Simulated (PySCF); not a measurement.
**Trend along the halogens: MCl molecules**

CCSD(T) with double-zeta basis sets in PySCF, for the lowest determinant that a PBE0 search found; no spin–orbit coupling. De refers to high-spin ground-configuration atoms.

| M | basis | reference, frozen orbitals | state (unpaired electrons) | Re (Å) | ωe (cm⁻¹) | De (eV) |
| --- | --- | --- | --- | --- | --- | --- |
| F | x2c-SVPall | RHF, 6 | singlet (closed shell) | 1.677 | 718 | 2.02 |
| Cl | cc-pV(D+d)Z | RHF, 10 | singlet (closed shell) | 2.035 | 513 | 1.89 |
| Br | cc-pVDZ-PP/cc-pV(D+d)Z | RHF, 9 | singlet (closed shell) | 2.189 | 409 | 1.78 |
| I | def2-SVP | RHF, 9 | singlet (closed shell) | 2.393 | 357 | 1.74 |
| At | def2-SVP | RHF, 9 | singlet (closed shell) | 2.498 | 329 | 1.69 |

The shortest bond is that of ClF (1.677 Å), the longest that of AtCl (2.498 Å).

The rows differ in basis set, which adds steps of its own.

Down a group the atoms grow and get heavier, so bonds lengthen and wavenumbers fall; this series shows no clear exception.

Correlated steps freeze the inner cores (6 to 10 orbitals); shallow outer-core shells are correlated. Correlated levels converge slowly with the basis: in double zeta they bind strong bonds too weakly, by up to about 1 eV, and carry superposition errors of some tenths. These are scalar-relativistic numbers at best; spin–orbit coupling would shift them, the dissociation energy most. Where the molecule has an RHF reference, its open-shell atoms are computed with UHF.
